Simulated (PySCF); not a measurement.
Predicted microwave data (PBE0/pcSseg-1 in PySCF (dipole) on a GFN2-xTB geometry, gas phase) for one isomer of C8H17P:

* Rotational constants: A = 2567, B = 633.2, C = 572.0 MHz
* Dipole components: |μa| = 0.38 D, |μb| = 1.09 D, |μc| = 0.83 D
* Inertial defect: -111.50 u·Å²
* κ: -0.94

Task: Which candidate fits, each taken in the one conformer that was computed?
A. `[CH2:1]=[CH:2][P@@:3](=[CH2:4])([CH2:5][CH3:6])[CH:7]([CH3:8])[CH3:9]` with C1–C2–P3–C4 -21°, C2–P3–C5–C6 53°, C2–P3–C7–C8 -169°
B. `[CH2:1]=[CH:2][CH2:3][P:4]([CH2:5][CH3:6])[CH2:7][CH2:8][CH3:9]` with C1–C2–C3–P4 -113°, C2–C3–P4–C5 174°, C3–P4–C5–C6 81°, C3–P4–C7–C8 -177°, P4–C7–C8–C9 178°
C. `[CH2:1]=[CH:2][CH2:3][P@@:4]([CH3:5])(=[CH:6][CH3:7])[CH2:8][CH3:9]` with C1–C2–C3–P4 -95°, C2–C3–P4–C5 57°, C3–P4–C8–C9 174°
D. `[CH2:1]=[C:2]([CH3:3])[P:4]([CH2:5][CH3:6])[CH2:7][CH2:8][CH3:9]` with C1–C2–P4–C5 118°, C2–P4–C5–C6 -69°, C2–P4–C7–C8 73°, P4–C7–C8–C9 177°
E. `[CH3:1][CH2:2][CH2:3][P:4]1[CH2:5][CH:6]([CH2:7][CH3:8])[CH2:9]1` with C1–C2–C3–P4 -178°, C2–C3–P4–C5 87°, C5–C6–C7–C8 69°, C3–P4–C5–C6 84°, P4–C5–C6–C7 135°, C5–C6–C9–P4 -14°, C3–P4–C9–C6 -85°

Result: E. It is CCCP1CC(CC)C1, a near-prolate asymmetric top, point group C1. The candidates at the same level (rigid rotor, commonest isotopes):

```
               SMILES  A (MHz)  B (MHz)  C (MHz)  μa (D)  μb (D)  μc (D)  Δ (u·Å²)  point group                        rotor
       C=C(C)P(CC)CCC     1814    845.2    696.5    0.20    0.22    1.36   -150.96           C1               asymmetric top
        CCCP1CC(CC)C1     2567    633.2    572.0    0.38    1.09    0.83   -111.50           C1  near-prolate asymmetric top
  C=CC[P@@](C)(=CC)CC     1902    870.1    780.9    2.01    0.87    0.46   -199.30           C1               asymmetric top
         C=CCP(CC)CCC     1183     1009    589.7    0.22    0.30    1.09    -71.20           C1               asymmetric top
C=C[P@@](=C)(CC)C(C)C     1472     1195    934.9    1.15    1.10    2.51   -225.86           C1               asymmetric top
```

`C=C(C)P(CC)CCC` has B 33 % too high; `C=CCP(CC)CCC` has B 59 % too high; `C=CC[P@@](C)(=CC)CC` has B 37 % too high; `C=C[P@@](=C)(CC)C(C)C` has B 89 % too high. No structure here is proved a minimum.

Timing: 5 timed runs behind this (PBE0/pcSseg-1 NMR shielding; inputs of 26 atoms) took 57 s to 2.8 min of wall time each (median 67 s), on one thread of Arm Neoverse V1 or Arm Neoverse V2 (where recorded). Some hosts were shared with other jobs.
